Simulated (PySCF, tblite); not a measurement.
Isomers of C2H14NPSi4. Level: GFN2-xTB in tblite, geometry and Hessian alike; calculated harmonic values, unscaled, isolated species. The method is semi-empirical: single wavenumbers can be off by several per cent or more. Modes of hydrogen on phosphorus and silicon can be 10 to 20 % off. One conformer each.

Electronic energies: PBE0/pcSseg-1 single points on the GFN2-xTB geometries (PySCF, gas phase).

```
                           SMILES  electronic energy, lowest = 0 (kJ/mol)
CC[Si@]1(N)[SiH2][Si@H](P)[SiH2]1                                     0.0
 C[Si@@H]1[SiH2]NC[SiH2][Si@@H]1P                                    10.7
 [SiH3]CN[Si@@H]1C[SiH2][Si@@H]1P                                    86.6
  [SiH3]CN[Si@@H]1C[SiH2][Si@H]1P                                    93.1
 CN1C[Si]([SiH3])([SiH3])[Si@H]1P                                   115.4
```

Task: How do GFN2-xTB zero-point energies change the relative energies?

Result: 
```csv
SMILES,ZPE (kJ/mol),of it from modes above 1550 cm⁻¹,electronic (kJ/mol),"with ZPE, lowest = 0 (kJ/mol)",lowest mode (cm⁻¹),rings
CC[Si@]1(N)[SiH2][Si@H](P)[SiH2]1,392.5,224.0,0.0,0.0,21,1
C[Si@@H]1[SiH2]NC[SiH2][Si@@H]1P,387.8,215.5,10.7,5.9,20,1
[SiH3]CN[Si@@H]1C[SiH2][Si@@H]1P,379.5,211.2,86.6,73.6,28,1
[SiH3]CN[Si@@H]1C[SiH2][Si@H]1P,379.6,211.3,93.1,80.2,30,1
CN1C[Si]([SiH3])([SiH3])[Si@H]1P,378.3,206.9,115.4,101.1,10i,1
```

The zero-point energies span 14.2 kJ/mol, from `CN1C[Si]([SiH3])([SiH3])[Si@H]1P` to `CC[Si@]1(N)[SiH2][Si@H](P)[SiH2]1`. Slightly imaginary modes are left out of the zero-point energy: `CN1C[Si]([SiH3])([SiH3])[Si@H]1P` 9.5i cm⁻¹. The order is unchanged.

Task: And how do the electronic energies of GFN2-xTB itself compare?

Result: `CC[Si@]1(N)[SiH2][Si@H](P)[SiH2]1` 80.8; `C[Si@@H]1[SiH2]NC[SiH2][Si@@H]1P` 0.0; `[SiH3]CN[Si@@H]1C[SiH2][Si@@H]1P` 36.9; `[SiH3]CN[Si@@H]1C[SiH2][Si@H]1P` 34.8; `CN1C[Si]([SiH3])([SiH3])[Si@H]1P` 9.4 kJ/mol, lowest = 0. Against the energies above, taken from the same isomer `CC[Si@]1(N)[SiH2][Si@H](P)[SiH2]1`, the largest difference is 186.8 kJ/mol.

Wall times with 22 atoms in the input: PBE0/pcSseg-1 NMR shielding in PySCF (5 runs), 68 s to 2.2 min each. They ran on one thread of Arm Neoverse N1 or Arm Neoverse V1. The times give a sense of scale. The hosts were shared, so the times are rough.
